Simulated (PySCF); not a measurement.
Compound: 2,6-lutidine, C7H9N.
SMILES: `Cc1cccc(C)n1`

The geometry is computed with GFN2-xTB (gas phase).

Masses are those of the commonest isotopes; rigid-rotor values at the optimised geometry. 

Q: What are A, B and C (MHz)?

A: Ia = 141.89, Ib = 261.69, Ic = 397.32 u·Å²; 505379 MHz·u·Å²/I gives A = 3562, B = 1931, C = 1272 MHz.

Q: Classify the top.

A: An asymmetric top; Ray's κ = -0.424.

Q: Is it planar, by Δ = Ic − Ia − Ib?

A: Not planar: Δ = Ic − Ia − Ib = -6.26 u·Å². For a rigid frame Δ = −2 Σ m c², so Σ m c² = 3.13 u·Å² lies off the ab plane, practically all of it from hydrogen. The atom farthest from that plane is 0.88 Å away.

Q: Give the other two planar moments, Paa and Pbb, and the rms extents of the mass along the axes.

A: Paa = Σ m a² = (Ib + Ic − Ia)/2 = 258.56 and Pbb = Σ m b² = (Ia + Ic − Ib)/2 = 138.76 u·Å². With the mass M = 107.07 u, the rms extents √(P/M) along a, b and c are 1.55, 1.14, 0.17 Å.

Q: Give the coordinates in the principal-axis frame, origin at the centre of mass.

A: The sense of each axis is arbitrary; atoms in the order of the calculation.
| atom | mass (u) | a (Å) | b (Å) | c (Å) |
| --- | --- | --- | --- | --- |
| C1 | 12.000 | -2.400 | -1.103 | 0.000 |
| C2 | 12.000 | -1.146 | -0.284 | 0.000 |
| C3 | 12.000 | -1.192 | 1.108 | 0.001 |
| C4 | 12.000 | 0.000 | 1.810 | 0.000 |
| C5 | 12.000 | 1.192 | 1.107 | 0.000 |
| C6 | 12.000 | 1.146 | -0.284 | 0.000 |
| C7 | 12.000 | 2.399 | -1.103 | 0.000 |
| N8 | 14.003 | 0.000 | -0.950 | 0.000 |
| H9 | 1.008 | -2.998 | -0.878 | -0.882 |
| H10 | 1.008 | -2.999 | -0.879 | 0.881 |
| H11 | 1.008 | -2.143 | -2.158 | 0.000 |
| H12 | 1.008 | -2.142 | 1.621 | 0.002 |
| H13 | 1.008 | 0.000 | 2.891 | -0.001 |
| H14 | 1.008 | 2.142 | 1.620 | 0.001 |
| H15 | 1.008 | 2.143 | -2.158 | 0.001 |
| H16 | 1.008 | 2.998 | -0.879 | -0.881 |
| H17 | 1.008 | 2.998 | -0.878 | 0.881 |

Q: Where do the levels up to J = 3 lie, in K?

A: Above 0(0,0), as E/k:
J = 1: 1(0,1) 0.154, 1(1,1) 0.232, 1(1,0) 0.264
J = 2: 2(0,2) 0.453, 2(1,2) 0.508, 2(1,1) 0.603, 2(2,1) 0.837, 2(2,0) 0.845
J = 3: 3(0,3) 0.886, 3(1,3) 0.917, 3(1,2) 1.106, 3(2,2) 1.299, 3(2,1) 1.335, 3(3,1) 1.773, 3(3,0) 1.775
The levels of one J sum to (2J + 1)J(J + 1)(A + B + C)/3.

Q: Estimate the classical rotational partition function at 50 K, 200 K and 500 K.

A: Point group C2v, symmetry number σ = 2; q = (√π/σ)·√((kT/h)³/(ABC)), k/h = 20836.6 MHz/K: 10100 at 50 K, 80600 at 200 K, 319000 at 500 K.

No GFN2-xTB frequencies stand behind this structure, so it isn't proved a minimum. These are rigid-rotor constants of the computed structure; measured ground-state constants (B0) also hold zero-point vibration.

Run time: the B3LYP/pcJ-1 indirect spin-spin coupling run behind this (17 atoms in its input) took 90 s of wall time on one thread (processor not recorded).
